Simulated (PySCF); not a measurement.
I2, charge +2, singlet, at a GFN2-xTB geometry of the parent state (a state made from the parent by changing its charge) (all electrons, no relativity); R2SCAN/6-311G** (PySCF).

PySCF was given this input:
```python
from pyscf import gto, scf, dft

mol = gto.Mole()
mol.atom = '''
    I    -0.000000   -0.000000   -1.311008
    I     0.000000    0.000000    1.311008
'''
mol.basis = '6-311g**'
mol.charge = 2
mol.spin = 0
mol.verbose = 4
mol.build()

mf = dft.RKS(mol)
mf.xc = 'r2scan'
mf.kernel()
```

It wrote (shortened):

```
PySCF version 2.14.0

[INPUT] verbose = 4
[INPUT] num. atoms = 2
[INPUT] num. electrons = 104
[INPUT] charge = 2
[INPUT] spin (= nelec alpha-beta = 2S) = 0
[INPUT] symmetry False subgroup None
[INPUT] Mole.unit = angstrom
[INPUT] Symbol           X                Y                Z      unit          X                Y                Z       unit  Magmom
[...]
nuclear repulsion = 566.914460275712
number of shells = 48
number of NR pGTOs = 172
number of NR cGTOs = 124
basis = 6-311g**
ecp = {}

******** <class 'pyscf.dft.rks.RKS'> ********
method = RKS
initial guess = minao
damping factor = 0
level_shift factor = 0
DIIS = <class 'pyscf.scf.diis.CDIIS'>
diis_start_cycle = 1
diis_space = 8
diis_damp = 0
SCF conv_tol = 1e-09
SCF conv_tol_grad = None
SCF max_cycles = 50
direct_scf = True
direct_scf_tol = 1e-13
XC library pyscf.dft.libxc version 7.1.2
    S. Lehtola, C. Steigemann, M. J. T. Oliveira, and M. A. L. Marques,  SoftwareX 7, 1–5 (2018)
XC functionals = r2scan
    J. W. Furness, A. D. Kaplan, J. Ning, J. P. Perdew, and J. Sun,  J. Phys. Chem. Lett. 11, 8208–8215 (2020)
    J. W. Furness, A. D. Kaplan, J. Ning, J. P. Perdew, and J. Sun,  J. Phys. Chem. Lett. 11, 9248–9248 (2020)
    J. W. Furness, A. D. Kaplan, J. Ning, J. P. Perdew, and J. Sun,  J. Phys. Chem. Lett. 11, 8208–8215 (2020)
    J. W. Furness, A. D. Kaplan, J. Ning, J. P. Perdew, and J. Sun,  J. Phys. Chem. Lett. 11, 9248–9248 (2020)
radial grids:
    Treutler-Ahlrichs [JCP 102, 346 (1995); DOI:10.1063/1.469408] (M4) radial grids

becke partition: Becke, JCP 88, 2547 (1988); DOI:10.1063/1.454033
pruning grids: <function nwchem_prune>
grids dens level: 3
symmetrized grids: False
atomic radii adjust function: <function treutler_atomic_radii_adjust>
small_rho_cutoff = 0
Set gradient conv threshold to 3.16228e-05
Initial guess from minao.
tot grids = 43920
init E= -13764.2063766329

WARN: HOMO -0.233989458641003 == LUMO -0.233989458637873

cycle= 1 E= -13837.4157065508  delta_E= -73.2  |g|= 9.14  |ddm|= 4.19
[...]
cycle= 2 E= -13837.6639994553  delta_E= -0.248  |g|= 3.57  |ddm|= 3.71
[...]
cycle= 3 E= -13837.9461423221  delta_E= -0.282  |g|= 1.08  |ddm|= 3.14
[...]
cycle= 4 E= -13837.9954474326  delta_E= -0.0493  |g|= 0.146  |ddm|= 2.52
[...]
cycle= 5 E= -13837.9963923537  delta_E= -0.000945  |g|= 0.117  |ddm|= 2.46

WARN: HOMO -0.71111182296543 == LUMO -0.710607164379777

cycle= 6 E= -13837.9984705416  delta_E= -0.00208  |g|= 0.0711  |ddm|= 2.45
[...]
cycle= 7 E= -13837.9980684879  delta_E= 0.000402  |g|= 0.0819  |ddm|= 2.45
[...]
cycle= 8 E= -13837.9984088241  delta_E= -0.00034  |g|= 0.0729  |ddm|= 0.0235
[...]
cycle= 9 E= -13837.9972909787  delta_E= 0.00112  |g|= 0.0995  |ddm|= 2.45
[...]
cycle= 10 E= -13837.9960368704  delta_E= 0.00125  |g|= 0.123  |ddm|= 0.0779
[...]
cycle= 11 E= -13837.997808359  delta_E= -0.00177  |g|= 0.0882  |ddm|= 0.0609
[...]
cycle= 12 E= -13837.9956818204  delta_E= 0.00213  |g|= 0.128  |ddm|= 2.46
[...]
cycle= 13 E= -13837.9963213193  delta_E= -0.000639  |g|= 0.118  |ddm|= 0.0164
[...]
cycle= 14 E= -13837.9971199044  delta_E= -0.000799  |g|= 0.103  |ddm|= 0.0226
[...]
cycle= 15 E= -13837.9979299805  delta_E= -0.00081  |g|= 0.0853  |ddm|= 2.45
[...]
cycle= 16 E= -13837.9980737577  delta_E= -0.000144  |g|= 0.0818  |ddm|= 0.00761
[...]
cycle= 17 E= -13837.9974038303  delta_E= 0.00067  |g|= 0.0971  |ddm|= 0.0258
[...]
cycle= 18 E= -13837.9973380684  delta_E= 6.58e-05  |g|= 0.0985  |ddm|= 0.0172
[...]
cycle= 19 E= -13837.9981167395  delta_E= -0.000779  |g|= 0.0807  |ddm|= 0.0289
[...]
cycle= 20 E= -13837.9895442996  delta_E= 0.00857  |g|= 0.204  |ddm|= 2.48
[...]
cycle= 21 E= -13837.993219805  delta_E= -0.00368  |g|= 0.163  |ddm|= 0.0631
[...]
cycle= 22 E= -13837.9876538243  delta_E= 0.00557  |g|= 0.222  |ddm|= 0.0903
[...]
cycle= 23 E= -13837.9943258351  delta_E= -0.00667  |g|= 0.148  |ddm|= 0.112
[...]
cycle= 24 E= -13837.9948094516  delta_E= -0.000484  |g|= 0.142  |ddm|= 0.02
[...]
cycle= 25 E= -13837.9958857027  delta_E= -0.00108  |g|= 0.125  |ddm|= 0.0492
[...]
cycle= 26 E= -13837.9949789993  delta_E= 0.000907  |g|= 0.139  |ddm|= 0.034
[...]
cycle= 27 E= -13837.9966830511  delta_E= -0.0017  |g|= 0.111  |ddm|= 2.46
[...]
cycle= 28 E= -13837.9961564783  delta_E= 0.000527  |g|= 0.121  |ddm|= 0.0147
[...]
cycle= 29 E= -13837.9963883255  delta_E= -0.000232  |g|= 0.117  |ddm|= 0.0467
[...]
cycle= 30 E= -13837.998343888  delta_E= -0.00196  |g|= 0.0748  |ddm|= 0.414
[...]
cycle= 31 E= -13837.9977201411  delta_E= 0.000624  |g|= 0.0902  |ddm|= 0.572
[...]
cycle= 32 E= -13837.9974524081  delta_E= 0.000268  |g|= 0.0961  |ddm|= 0.0165
[...]
cycle= 33 E= -13837.9940399833  delta_E= 0.00341  |g|= 0.152  |ddm|= 2.47
[...]
cycle= 34 E= -13837.995403851  delta_E= -0.00136  |g|= 0.133  |ddm|= 0.0308
[...]
cycle= 35 E= -13837.9934839356  delta_E= 0.00192  |g|= 0.16  |ddm|= 0.042
[...]
cycle= 36 E= -13837.996029989  delta_E= -0.00255  |g|= 0.123  |ddm|= 0.0718
[...]
cycle= 37 E= -13837.9951460373  delta_E= 0.000884  |g|= 0.137  |ddm|= 0.0345
[...]
cycle= 38 E= -13837.9979354424  delta_E= -0.00279  |g|= 0.0851  |ddm|= 0.102
[...]
cycle= 39 E= -13837.9978743456  delta_E= 6.11e-05  |g|= 0.0866  |ddm|= 0.843
[...]
cycle= 40 E= -13837.9953944015  delta_E= 0.00248  |g|= 0.133  |ddm|= 2.35
[...]
cycle= 41 E= -13837.9953876202  delta_E= 6.78e-06  |g|= 0.133  |ddm|= 0.00025
[...]
cycle= 42 E= -13837.9959321385  delta_E= -0.000545  |g|= 0.124  |ddm|= 0.065
[...]
cycle= 43 E= -13837.9962541572  delta_E= -0.000322  |g|= 0.119  |ddm|= 0.024
[...]
cycle= 44 E= -13837.9948171657  delta_E= 0.00144  |g|= 0.141  |ddm|= 0.0692
[...]
cycle= 45 E= -13837.9972982822  delta_E= -0.00248  |g|= 0.0993  |ddm|= 0.181
[...]
cycle= 46 E= -13837.9956419739  delta_E= 0.00166  |g|= 0.129  |ddm|= 2.43
[...]
cycle= 47 E= -13837.9961226968  delta_E= -0.000481  |g|= 0.121  |ddm|= 0.459
[...]
cycle= 48 E= -13837.9956831228  delta_E= 0.00044  |g|= 0.128  |ddm|= 0.147
[...]
cycle= 49 E= -13837.9955674122  delta_E= 0.000116  |g|= 0.13  |ddm|= 0.00974
[...]
cycle= 50 E= -13837.99534986  delta_E= 0.000218  |g|= 0.134  |ddm|= 0.0336
SCF not converged.
SCF energy = -13837.99534986
```

The run did not converge; its last values are not results.
